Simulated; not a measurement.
All-electron atom: Pt LIX in [Ar] 3d2 (the NIST ground configuration).

Method: Dirac Kohn-Sham, BLYP, spin-unpolarised, spherical densities, finite nucleus; open shells fill j = l - 1/2 first; Fermi nuclear charge, rms radius 5.427 fm; computed with a radial shooting solver on a logarithmic mesh with Libxc functionals.

Energy parts (hartree):
part                       energy
total                 -15040.6588
kinetic                17618.6756
electron-nucleus      -34291.7374
Hartree                 1837.7544
exchange-correlation    -205.3514

Orbitals (lengths in bohr, moments of r in powers of bohr):
| orbital | occ. | eigenvalue (hartree) | <1/r> | <r> | <r^2> |
|---|---|---|---|---|---|
| 1s1/2 | 2 | -3031.143 | 93.90 | 0.01715 | 0.0004062 |
| 2s1/2 | 2 | -655.5893 | 23.20 | 0.07120 | 0.006053 |
| 2p1/2 | 2 | -636.0717 | 23.13 | 0.05864 | 0.004285 |
| 2p3/2 | 4 | -571.6733 | 18.99 | 0.06687 | 0.005432 |
| 3s1/2 | 2 | -251.2815 | 9.077 | 0.1762 | 0.03556 |
| 3p1/2 | 2 | -243.5947 | 8.995 | 0.1657 | 0.03194 |
| 3p3/2 | 4 | -227.2792 | 7.891 | 0.1785 | 0.03688 |
| 3d3/2 | 2 | -216.2218 | 7.761 | 0.1533 | 0.02721 |
| 3d5/2 | 0 | -212.4902 | 7.507 | 0.1572 | 0.02852 |
| 4s1/2 | 0 | -130.7788 | 4.621 | 0.3383 | 0.1291 |
| 4p1/2 | 0 | -127.4117 | 4.576 | 0.3305 | 0.1243 |
| 4p3/2 | 0 | -121.3752 | 4.151 | 0.3489 | 0.1382 |

The highest occupied level is 3d3/2 at -5883.7 eV. Summed over all electrons, <r^2> = 0.3802 bohr^2, which gives a Langevin (diamagnetic) susceptibility term of -0.301 x 10^-6 cm^3/mol. For comparison, the ionisation energy in NIST's Atomic Spectra Database is 5959 eV (theoretical). In exact Kohn-Sham theory the highest level is minus the ionisation energy, but local and semilocal functionals leave it too shallow, through self-interaction and a potential that decays too fast; potentials with the right tail come closer. The electron density at the nucleus is 1.969e+06 e/bohr^3. The density falls to 0.001 e/bohr^3 at r = 0.56 bohr.

Beside tabulated values, note that spin-unpolarised runs miss the spin-polarisation part of the exchange energy of open shells.

The calculation behind this took 0.06 s (wall time) on one thread (processor not recorded).
